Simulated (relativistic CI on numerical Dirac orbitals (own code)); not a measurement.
Slater and spin-orbit integrals, Fm³⁸⁺

These numbers are calculated, not measured: Dirac-Coulomb-Breit CI, KLI orbitals optimised for each configuration, a model potential for QED, unscaled Slater integrals (own radial code, finite nucleus).

Slater integrals F^k, G^k are unscaled and averaged over j, outside the closed core [Kr] 4d10; ζ comes from projecting the Hamiltonian with its Breit term on Σ l·s of the shell.

- 4f14 5s 5p: G^1(5s,5p) = 235010, ζ(5p) = 687900 cm⁻¹; <r>(5s) = 0.5209, <r^2>(5s) = 0.3027, <r>(5p) = 0.5626, <r^2>(5p) = 0.3548 (bohr units).
- 4f14 5s 5d: G^2(5s,5d) = 163350, ζ(5d) = 74813 cm⁻¹; <r>(5s) = 0.5209, <r^2>(5s) = 0.3027, <r>(5d) = 0.6026, <r^2>(5d) = 0.4087 (bohr units).
- 4f14 5s 5f: G^3(5s,5f) = 124440, ζ(5f) = 13914 cm⁻¹; <r>(5s) = 0.5208, <r^2>(5s) = 0.3026, <r>(5f) = 0.6274, <r^2>(5f) = 0.447 (bohr units).

Averages of the first 10 configurations, taken without configuration mixing, which lowers the lowest level and can move excited configurations by several eV; other configurations of the list can lie among them:

```tsv
Configuration	Parity	States	Average energy above the lowest level (eV)
4f14 5s2	even	1	1.1
4f14 5s 5p	odd	12	166.8
4f14 5s 5d	even	20	357.2
4f14 5s 5f	odd	28	531.0
4f14 5p 5d	odd	60	527.6
4f13 5s2 5p	even	84	418.0
4f14 5s 5g	even	36	683.2
4f13 5s2 5d	odd	140	612.0
4f14 5p2	even	15	340.6
4f13 5p3	even	280	766.2
```

The run behind this needed 4.3 s of wall time on one thread of Intel Xeon Platinum 8488C (Sapphire Rapids). The host was shared, so the time is rough.
